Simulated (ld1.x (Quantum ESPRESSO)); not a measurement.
## Building the ultrasoft potential for scandium (PBE, fully relativistic).

The input file (ld1.x (Quantum ESPRESSO) 7.5):

```
&input
   title='Sc', zed=21., rel=2, dft='PBE', iswitch=3,
   config='[Ar] 3d1 4s2 4p0', rel_dist='average',
   nld=5, rlderiv=2.30, eminld=-6.0, emaxld=5.0, deld=0.02
 /
 &inputp
   pseudotype=3, tm=.true., lloc=-1, rcloc=2.05,
   nlcc=.true., new_core_ps=.true.,
   file_pseudopw='Sc.UPF', file_wfcaegen='ae.wfc', file_wfcncgen='nc.wfc', file_beta='beta', file_chi='chi', file_wfcusgen='us.wfc'
 /
6
3S  1  0   2.00   0.00  1.40  1.65  0.0
4S  2  0   2.00   0.00  1.40  1.65  0.0
3P  2  1   6.00   0.00  1.60  1.85  0.0
4P  3  1   0.00   0.00  1.60  1.85  0.0
3D  3  2   1.00   0.00  1.65  2.10  0.0
3D  3  2   0.00   0.10  1.65  2.10  0.0
 &test
   configts(1)='3s2 3p6 3d1 4s2 4p0'
 /
```

Command:

```bash
ld1.x < Sc.in > Sc.out
```

Resulting log (shortened: banner, matrices, multipoles, cross overlaps and the repeated all-electron block are left out):

```
Program LD1 v.7.5
     --------------------------- All-electron run ----------------------------

     Sc
     dirac relativistic calculation

     atomic number is 21.00
     dft =PBE   lsd =0 sic =0 latt =0  beta=0.20 tr2=1.0E-14
     Exchange-correlation= PBE
                           (   1   4   3   4   0   0   0)
     mesh =1173 r(mesh) = 100.03074 a.u. xmin = -7.00 dx = 0.01250
     1 Ry =  13.60569312 eV, c = 137.03599908

     n l j   nl                  e(Ry)          e(Ha)          e(eV)
     Spin orbit split results
     1 0 0.5 1S 1( 2.00)      -323.1435      -161.5717     -4396.5909
     2 0 0.5 2S 1( 2.00)       -34.8555       -17.4278      -474.2333
     2 1 0.5 2P 1( 2.00)       -28.7572       -14.3786      -391.2618
     2 1 1.5 2P 1( 4.00)       -28.4161       -14.2080      -386.6201
     3 0 0.5 3S 1( 2.00)        -4.0447        -2.0224       -55.0310
     3 1 0.5 3P 1( 2.00)        -2.4960        -1.2480       -33.9596
     3 1 1.5 3P 1( 4.00)        -2.4585        -1.2293       -33.4498
     3 2 1.5 3D 1( 0.40)        -0.2391        -0.1195        -3.2525
     3 2 2.5 3D 1( 0.60)        -0.2368        -0.1184        -3.2223
     4 0 0.5 4S 1( 2.00)        -0.3074        -0.1537        -4.1826
     4 1 0.5 4P 1( 0.00)        -0.1089        -0.0545        -1.4820
     4 1 1.5 4P 1( 0.00)        -0.1073        -0.0536        -1.4597
     Averaged results
     1 0     1S 1( 2.00)      -323.1435      -161.5717     -4396.5909
     2 0     2S 1( 2.00)       -34.8555       -17.4278      -474.2333
     2 1     2P 1( 6.00)       -28.5298       -14.2649      -388.1673
     3 0     3S 1( 2.00)        -4.0447        -2.0224       -55.0310
     3 1     3P 1( 6.00)        -2.4710        -1.2355       -33.6197
     3 2     3D 1( 1.00)        -0.2377        -0.1189        -3.2344
     4 0     4S 1( 2.00)        -0.3074        -0.1537        -4.1826
     4 1     4P 1( 0.00)        -0.1078        -0.0539        -1.4672

     final scf error:  9.4E-15 reached in  24 iterations

     Etot =   -1528.127735 Ry,    -764.063868 Ha,  -20791.237020 eV

     Ekin =    1541.558505 Ry,     770.779252 Ha,   20973.971946 eV
     Encl =   -3632.002768 Ry,   -1816.001384 Ha,  -49415.915088 eV
     Eh   =     640.098183 Ry,     320.049091 Ha,    8708.979445 eV
     Exc  =     -77.781655 Ry,     -38.890827 Ha,   -1058.273323 eV

     normalization and overlap integrals

     s(1S/1S) =  1.000000  <r> =   0.0730  <r2> =    0.0072  r(max) =   0.0476
     s(2S/2S) =  1.000000  <r> =   0.3433  <r2> =    0.1396  r(max) =   0.2845
     s(2P/2P) =  1.000000  <r> =   0.3059  <r2> =    0.1157  r(max) =   0.2300
     s(2P/2P) =  1.000000  <r> =   0.3085  <r2> =    0.1176  r(max) =   0.2329
     s(3S/3S) =  1.000000  <r> =   1.0748  <r2> =    1.3329  r(max) =   0.9213
     s(3P/3P) =  1.000000  <r> =   1.1632  <r2> =    1.5958  r(max) =   0.9685
     s(3P/3P) =  1.000000  <r> =   1.1712  <r2> =    1.6178  r(max) =   0.9685
     s(3D/3D) =  1.000000  <r> =   1.8645  <r2> =    4.7967  r(max) =   1.0974
     s(3D/3D) =  1.000000  <r> =   1.8714  <r2> =    4.8341  r(max) =   1.0974
     s(4S/4S) =  1.000000  <r> =   3.7209  <r2> =   15.9323  r(max) =   3.1361
     s(4P/4P) =  1.000000  <r> =   5.0461  <r2> =   29.8630  r(max) =   4.0268
     s(4P/4P) =  1.000000  <r> =   5.0777  <r2> =   30.2361  r(max) =   4.0268

     ------------------------ End of All-electron run ------------------------

     --------------------- Generating US pseudopotential ---------------------

      Generating local potential from pseudized AE potential:
      Matching radius rcloc =   2.0500

      Local pseudo, rcloc= 2.025 Estimated cut-off energy=     6.02 Ry

      Computing core charge for nlcc:

       r > 0.56 : true rho core
      Core charge pseudized with two Bessel functions
      Integrated core pseudo-charge :   6.10

     Fully relativistic calculation: |psi|^2

     Wfc 3S LC norm =  0.99980673 SC norm =  0.00019307 missing  0.00000020

     Wfc 4S LC norm =  0.99998043 SC norm =  0.00001734 missing  0.00000223

     Wfc 3P LC norm =  0.99983614 SC norm =  0.00016369 missing  0.00000017

     Wfc 3P LC norm =  0.99983792 SC norm =  0.00016141 missing  0.00000067

     Wfc 4P LC norm =  0.99998919 SC norm =  0.00000963 missing  0.00000117

     Wfc 4P LC norm =  0.99998931 SC norm =  0.00000770 missing  0.00000299

     Wfc 3D LC norm =  0.99992308 SC norm =  0.00007681 missing  0.00000011

     Wfc 3D LC norm =  0.99992348 SC norm =  0.00007172 missing  0.00000479

      Wfc   3S  rcut= 1.392  Using Troullier-Martins method
      Wfc-us  3S rcutus= 1.658  Estimated cut-off energy=    19.35 Ry

      Wfc   4S  rcut= 1.392  Using Troullier-Martins method
      Wfc-us  4S rcutus= 1.658  Estimated cut-off energy=    38.77 Ry

      Wfc   3P  rcut= 1.617  Using Troullier-Martins method
      Wfc-us  3P rcutus= 1.832  Estimated cut-off energy=    24.92 Ry

      Wfc   3P  rcut= 1.617  Using Troullier-Martins method
      Wfc-us  3P rcutus= 1.832  Estimated cut-off energy=    24.89 Ry

      Wfc   4P  rcut= 1.617  Using Troullier-Martins method
      Wfc-us  4P rcutus= 1.832  Estimated cut-off energy=    46.04 Ry

      Wfc   4P  rcut= 1.617  Using Troullier-Martins method
      Wfc-us  4P rcutus= 1.832  Estimated cut-off energy=    45.87 Ry

      Wfc   3D  rcut= 1.658  Using Troullier-Martins method
      Wfc-us  3D rcutus= 2.076  Estimated cut-off energy=    26.60 Ry

      Wfc   3D  rcut= 1.658  Using Troullier-Martins method
      Wfc-us  3D rcutus= 2.076  Estimated cut-off energy=    26.59 Ry

      Wfc   3D  rcut= 1.658  Using Troullier-Martins method
      Wfc-us  3D rcutus= 2.076  Estimated cut-off energy=    29.03 Ry

      Wfc   3D  rcut= 1.658  Using Troullier-Martins method
      Wfc-us  3D rcutus= 2.076  Estimated cut-off energy=    28.98 Ry

     ------------------- End of pseudopotential generation -------------------

     Computing logarithmic derivative in   2.30884
     Computing logarithmic derivative in   2.30884
     Computing the partial wave expansion
     R is outside the sphere for l=    0 j= 0.50
     R is outside the sphere for l=    0 j= 0.50
     R is outside the sphere for l=    1 j= 0.50
     R is outside the sphere for l=    1 j= 0.50
     R is outside the sphere for l=    1 j= 1.50
     R is outside the sphere for l=    1 j= 1.50
     R is outside the sphere for l=    2 j= 1.50
     R is outside the sphere for l=    2 j= 1.50
     R is outside the sphere for l=    2 j= 2.50
     R is outside the sphere for l=    2 j= 2.50

     ---------------------- Testing the pseudopotential ----------------------

     Sc
     dirac relativistic calculation

     atomic number is 21.00   valence charge is 11.00
     dft =PBE   lsd =0 sic =0 latt =0  beta=0.20 tr2=1.0E-14
     mesh =1173 r(mesh) = 100.03074 xmin = -7.00 dx = 0.01250

     n l  j  nl             e AE (Ry)       e PS (Ry)    De AE-PS (Ry)
     1 0 0.5 3S   1( 2.00)       -4.04470       -4.16148        0.11678  !
     2 1 0.5 3P   1( 2.00)       -2.49598       -2.60583        0.10985  !
     2 1 1.5 3P   1( 4.00)       -2.45852       -2.56800        0.10948  !
     3 2 1.5 3D   1( 0.40)       -0.23906       -0.32716        0.08810  !
     3 2 2.5 3D   1( 0.60)       -0.23683       -0.32478        0.08794  !
     2 0 0.5 4S   1( 2.00)       -0.30741       -0.27894       -0.02847  !
     3 1 0.5 4P   1( 0.00)       -0.10893       -0.11327        0.00434
     3 1 1.5 4P   1( 0.00)       -0.10729       -0.11240        0.00511  !

     eps = 6.8E-15  iter = 23

     Etot =   -1528.127735 Ry,    -764.063868 Ha,  -20791.237020 eV
     Etotps =  -115.298649 Ry,     -57.649325 Ha,   -1568.718037 eV

     Ekin =      25.749809 Ry,      12.874904 Ha,     350.343996 eV
     Encl =    -171.176282 Ry,     -85.588141 Ha,   -2328.971958 eV
     Ehrt =      71.945737 Ry,      35.972869 Ha,     978.871623 eV
     Ecxc =     -34.977637 Ry,     -17.488818 Ha,    -475.894992 eV
     (Ecc =     -21.808637 Ry,     -10.904318 Ha,    -296.721618 eV)
     Epseu=      -6.840277 Ry,      -3.420138 Ha,     -93.066705 eV

     ---------------------- End of pseudopotential test ----------------------
```

Generation and configuration tests took about 2.1 s on one core of a shared server CPU.

Transferability test of the new file with ld1.x, input:

```
&input
   title='Sc', zed=21., rel=2, dft='PBE', iswitch=2,
   config='[Ar] 3d1 4s2 4p0', rel_dist='average'
 /
 &test
   file_pseudo='Sc.UPF', nconf=8,
   configts(1)='3s2 3p6 3d1 4s2 4p0',
   configts(2)='3s2 3p6 3d1 4s1 4p0',
   configts(3)='3s2 3p6 3d1 4s0 4p0',
   configts(4)='3s2 3p6 3d0 4s0 4p0',
   configts(5)='3s2 3p6 3d1.5 4s1.5 4p0',
   configts(6)='3s2 3p6 3d1 4s1 4p1',
   configts(7)='3s2 3p5 3d1 4s2 4p0',
   configts(8)='3s2 3p6 3d0 4s2 4p1'
 /
```

```bash
ld1.x < Sc.test.in > Sc.test.out
```

Pseudopotential blocks of its output, shortened (energy terms left out):

```
     ---------------------- Testing the pseudopotential ----------------------

     n l  j  nl             e AE (Ry)       e PS (Ry)    De AE-PS (Ry)
     1 0 0.5 3S   1( 2.00)       -4.04470       -4.16148        0.11678  !
     2 1 0.5 3P   1( 2.00)       -2.49598       -2.60583        0.10985  !
     2 1 1.5 3P   1( 4.00)       -2.45852       -2.56800        0.10948  !
     3 2 1.5 3D   1( 0.40)       -0.23906       -0.32716        0.08810  !
     3 2 2.5 3D   1( 0.60)       -0.23683       -0.32478        0.08794  !
     2 0 0.5 4S   1( 2.00)       -0.30741       -0.27894       -0.02847  !
     3 1 0.5 4P   1( 0.00)       -0.10893       -0.11327        0.00434
     3 1 1.5 4P   1( 0.00)       -0.10729       -0.11240        0.00511  !

     eps = 6.8E-15  iter = 23

     Etot =   -1528.127735 Ry,    -764.063868 Ha,  -20791.237020 eV
     Etotps =  -115.298649 Ry,     -57.649325 Ha,   -1568.718037 eV

     ---------------------- End of pseudopotential test ----------------------

          ---------------------- Testing the pseudopotential ----------------------

     n l  j  nl             e AE (Ry)       e PS (Ry)    De AE-PS (Ry)
     1 0 0.5 3S   1( 2.00)       -4.55902       -4.63409        0.07507  !
     2 1 0.5 3P   1( 2.00)       -3.01015       -3.07824        0.06808  !
     2 1 1.5 3P   1( 4.00)       -2.97268       -3.04041        0.06773  !
     3 2 1.5 3D   1( 0.40)       -0.73411       -0.78812        0.05401  !
     3 2 2.5 3D   1( 0.60)       -0.73169       -0.78561        0.05392  !
     2 0 0.5 4S   1( 1.00)       -0.71491       -0.64654       -0.06837  !
     3 1 0.5 4P   1( 0.00)       -0.46639       -0.44078       -0.02560  !
     3 1 1.5 4P   1( 0.00)       -0.46359       -0.43932       -0.02427  !

     eps = 5.3E-15  iter = 19

     Etot =   -1527.620845 Ry,    -763.810423 Ha,  -20784.340426 eV
     Etotps =  -114.838819 Ry,     -57.419409 Ha,   -1562.461724 eV
     dEtot_ae =       0.506890 Ry
     dEtot_ps =       0.459831 Ry,   Delta E=       0.047060 Ry

     ---------------------- End of pseudopotential test ----------------------

          ---------------------- Testing the pseudopotential ----------------------

     n l  j  nl             e AE (Ry)       e PS (Ry)    De AE-PS (Ry)
     1 0 0.5 3S   1( 2.00)       -5.17384       -5.18376        0.00992  !
     2 1 0.5 3P   1( 2.00)       -3.62259       -3.62665        0.00405
     2 1 1.5 3P   1( 4.00)       -3.58494       -3.58875        0.00381
     3 2 1.5 3D   1( 0.40)       -1.31816       -1.31798       -0.00018
     3 2 2.5 3D   1( 0.60)       -1.31551       -1.31531       -0.00019
     2 0 0.5 4S   1( 0.00)       -1.16781       -1.03314       -0.13468  !
     3 1 0.5 4P   1( 0.00)       -0.86638       -0.78108       -0.08531  !
     3 1 1.5 4P   1( 0.00)       -0.86217       -0.77882       -0.08334  !

     eps = 5.8E-15  iter = 15

     Etot =   -1526.682401 Ry,    -763.341201 Ha,  -20771.572251 eV
     Etotps =  -113.998462 Ry,     -56.999231 Ha,   -1551.028096 eV
     dEtot_ae =       1.445334 Ry
     dEtot_ps =       1.300187 Ry,   Delta E=       0.145147 Ry

     ---------------------- End of pseudopotential test ----------------------
```

The test run then stopped with an error in chargeps: “negative rho”.
